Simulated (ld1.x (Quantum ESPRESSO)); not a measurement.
# Which change was made? (Pu, RRKJ)

plutonium (Pu), norm-conserving RRKJ (Kleinman–Bylander form), made with ld1.x (Quantum ESPRESSO) 7.5 (LDA (PZ), fully relativistic). Core [Xe] 4f14 5d10, reference 5f6 6s2 6p6 6d0 7s0.5 7p0 (charge +1.5). Waves: 6s (bound): rc 2.15 bohr; 6p (bound): rc 2.60 bohr; 5f (bound): rc 1.25 bohr; 6d (bound, empty): rc 2.25 bohr. Local part: the d channel. Core correction: none. rho0 = 0.01.

Open shells are filled in proportion to 2j + 1 (rel_dist='average').

Occupied shells without a wave of their own: 7s. They enter only through the test configuration that unscreens the potential.

Cutoffs, loose and tight: the cutoffs (Ry, on a coarse ladder) from which the occupation-weighted sum of valence levels, in a spherical-Bessel basis at the reference potential, stays within 10 and 1 mRy of its value at 400 Ry. They do not see the model core or the augmentation charge, which bear on the density cutoff. Test errors are all-electron minus pseudo excitation energies from the reference, over the configurations 5f6 6s2 6p6 6d0 7s2 7p0; 5f6 6s2 6p6 6d0 7s1 7p0; 5f6 6s2 6p6 6d0 7s0 7p0; 5f7 6s2 6p6 6d0 7s0 7p0; 5f6 6s2 6p6 6d0.5 7s1.5 7p0; 5f5 6s2 6p6 6d1 7s1 7p0; 5f5 6s2 6p6 6d0 7s2 7p0; variants that change the core or the reference have their own tests.

The base gives: outcome: generated, misses its reference levels by 0.50 eV; bound ghosts: not determined; largest test error (meV): +990.

Question: After one change the result is: outcome: generated, misses its reference levels by 0.87 eV; bound ghosts: not determined; largest test error (meV): +1699. Which change was it?
A. wave 6d (bound): rc 2.25 bohr becomes 6d (bound): rc 2.64 bohr
B. wave 6d (bound): rc 2.25 bohr becomes 6d (bound): rc 2.14 bohr
C. wave 6d (bound): rc 2.25 bohr becomes 6d (bound): rc 2.96 bohr
D. wave 6d (bound): rc 2.25 bohr becomes 6d (bound): rc 1.44 bohr
E. wave 6d (bound): rc 2.25 bohr becomes 6d (bound): rc 2.34 bohr

Answer: A. The others give: wave 6d (bound): rc 2.25 bohr becomes 6d (bound): rc 2.14 bohr → outcome: generated, misses its reference levels by 0.67 eV; bound ghosts: not determined; largest test error (meV): +1317 | wave 6d (bound): rc 2.25 bohr becomes 6d (bound): rc 2.34 bohr → outcome: failed: compute_chi: n is too large | wave 6d (bound): rc 2.25 bohr becomes 6d (bound): rc 2.96 bohr → outcome: generated, misses its reference levels by 1.25 eV; bound ghosts: none; largest test error (meV): +2396 | wave 6d (bound): rc 2.25 bohr becomes 6d (bound): rc 1.44 bohr → outcome: failed: run_pseudo: Errors in PS-KS equation.

Run times: 6 timed runs behind this (2 unconverged or failed) lasted 0.31 to 5.4 s of wall time each (median 3.7 s), on one thread (processor not recorded).
